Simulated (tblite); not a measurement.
C7H15Al.
Atom-mapped SMILES: `[CH3:1][CH2:2][CH2:3][Al:4]1[CH2:5][CH2:6][CH2:7][CH2:8]1` (hydrogens: H9, H10, H11 on C1; H12, H13 on C2; H14, H15 on C3; H16, H17 on C5; H18, H19 on C6; H20, H21 on C7; H22, H23 on C8)

Computed with GFN2-xTB (tblite), gas phase: L-BFGS steps from a force-field or distance-geometry start until the largest atomic force falls under 0.01 eV/Å.

Step 8: E = -643.5827 eV
```
atom  x, y, z in Å  |  force x, y, z in eV/Å
C1     -2.6961   -0.8092    0.6221   -0.032  -0.049   0.019
C2     -2.8004    0.4821   -0.1832   -0.023  -0.082   0.067
C3     -1.6857    0.5062   -1.2331    0.012  -0.014  -0.041
Al4     0.1295    0.2026   -0.4888    0.202   0.017   0.025
C5      0.8550   -0.5612    1.2188   -0.076   0.047  -0.006
C6      2.2572    0.0629    1.1166    0.007  -0.042   0.026
C7      2.7867   -0.1153   -0.3123    0.007   0.027  -0.079
C8      1.9044    0.6787   -1.2949   -0.122   0.031  -0.060
H9     -3.4009   -0.8436    1.4520   -0.070   0.034  -0.114
H10    -2.8756   -1.6604   -0.0347   -0.024  -0.002   0.095
H11    -1.6852   -0.9032    1.0324   -0.101   0.018  -0.067
H12    -3.7826    0.5395   -0.6662    0.001   0.027   0.076
H13    -2.7038    1.3393    0.4877   -0.004   0.007  -0.006
H14    -1.7039    1.4431   -1.8074   -0.100  -0.005  -0.017
H15    -1.8930   -0.2926   -1.9588   -0.038   0.033  -0.131
H16     0.9404   -1.6566    1.2682    0.047   0.073  -0.008
H17     0.3683   -0.2623    2.1544    0.081   0.023   0.071
H18     2.1921    1.1359    1.3255    0.011  -0.016   0.015
H19     2.9481   -0.3743    1.8412    0.069  -0.046   0.005
H20     2.7342   -1.1788   -0.5616    0.023  -0.034  -0.008
H21     3.8348    0.1847   -0.3746    0.064   0.055   0.030
H22     2.0909    0.3673   -2.3301    0.067  -0.040   0.055
H23     2.1809    1.7423   -1.2632   -0.003  -0.060   0.053
```

Step 9: E = -643.5873 eV
```
atom  x, y, z in Å  |  force x, y, z in eV/Å
C1     -2.6987   -0.8110    0.6214   -0.044  -0.001   0.010
C2     -2.8025    0.4810   -0.1822    0.053  -0.049   0.006
C3     -1.6875    0.5063   -1.2373    0.030  -0.056   0.035
Al4     0.1350    0.2042   -0.4884    0.052   0.017  -0.004
C5      0.8543   -0.5605    1.2223   -0.033   0.045   0.001
C6      2.2584    0.0630    1.1191    0.014  -0.035  -0.054
C7      2.7884   -0.1169   -0.3132   -0.016   0.047  -0.035
C8      1.9063    0.6789   -1.2970   -0.103   0.005  -0.026
H9     -3.4038   -0.8421    1.4490   -0.104   0.024  -0.066
H10    -2.8776   -1.6638   -0.0312   -0.032  -0.019   0.052
H11    -1.6906   -0.9027    1.0323   -0.027   0.004  -0.038
H12    -3.7858    0.5400   -0.6617   -0.003   0.033   0.058
H13    -2.7027    1.3393    0.4899   -0.005  -0.045  -0.042
H14    -1.7085    1.4432   -1.8103   -0.093   0.014  -0.010
H15    -1.8937   -0.2905   -1.9673   -0.041   0.047  -0.079
H16     0.9393   -1.6573    1.2703    0.048   0.106  -0.015
H17     0.3706   -0.2639    2.1607    0.081   0.026   0.046
H18     2.1958    1.1385    1.3266    0.012  -0.082   0.010
H19     2.9509   -0.3764    1.8410    0.059  -0.033   0.009
H20     2.7367   -1.1825   -0.5623    0.030   0.040   0.006
H21     3.8358    0.1882   -0.3753    0.047   0.023   0.036
H22     2.0950    0.3684   -2.3314    0.064  -0.047   0.039
H23     2.1800    1.7433   -1.2648    0.012  -0.064   0.061
```

Task: Estimate the geometry and energy of step 10. (The exact step hangs on the optimiser's Hessian estimate; all steps are aligned on step 9, rigid shifts and turns removed.)

Result: E = -643.5907 eV, largest force 0.127 eV/Å
```
atom  x, y, z in Å  |  force x, y, z in eV/Å
C1     -2.7014   -0.8123    0.6211   -0.046   0.023   0.002
C2     -2.8033    0.4792   -0.1815    0.081  -0.012  -0.046
C3     -1.6883    0.5055   -1.2399    0.027  -0.061   0.053
Al4     0.1397    0.2056   -0.4882   -0.087   0.013  -0.023
C5      0.8532   -0.5590    1.2246    0.020   0.046   0.010
C6      2.2597    0.0623    1.1201    0.025  -0.023  -0.083
C7      2.7895   -0.1170   -0.3147   -0.018   0.043   0.011
C8      1.9058    0.6791   -1.2990   -0.033  -0.025   0.007
H9     -3.4080   -0.8405    1.4457   -0.124   0.019  -0.020
H10    -2.8796   -1.6665   -0.0277   -0.039  -0.039   0.012
H11    -1.6949   -0.9022    1.0315    0.024  -0.009  -0.004
H12    -3.7879    0.5411   -0.6573   -0.001   0.030   0.036
H13    -2.7019    1.3385    0.4906    0.005  -0.069  -0.052
H14    -1.7136    1.4434   -1.8123   -0.077   0.009   0.014
H15    -1.8950   -0.2881   -1.9748   -0.036   0.052  -0.033
H16     0.9395   -1.6557    1.2715    0.039   0.102  -0.021
H17     0.3738   -0.2646    2.1661    0.075   0.031   0.029
H18     2.1987    1.1387    1.3275    0.016  -0.106   0.009
H19     2.9539   -0.3784    1.8409    0.034  -0.022  -0.008
H20     2.7391   -1.1843   -0.5626    0.034   0.084   0.008
H21     3.8372    0.1911   -0.3751    0.011   0.003   0.030
H22     2.0993    0.3683   -2.3316    0.054  -0.046   0.013
H23     2.1797    1.7427   -1.2647    0.016  -0.045   0.057
```

The energy changes by -0.0034 eV. The first-order estimate −F·Δx gives -0.0047 eV and the mean of the old and new forces, exact on a quadratic surface, -0.0034 eV. The step makes an angle of 50° with the force vector and moves no atom by more than 0.008 Å.

What follows is the cost of the whole relaxation. The run took 0.96 s of wall time on an Arm Neoverse N1 with one thread, shared host with 64 logical CPUs at a one-minute load of 56.
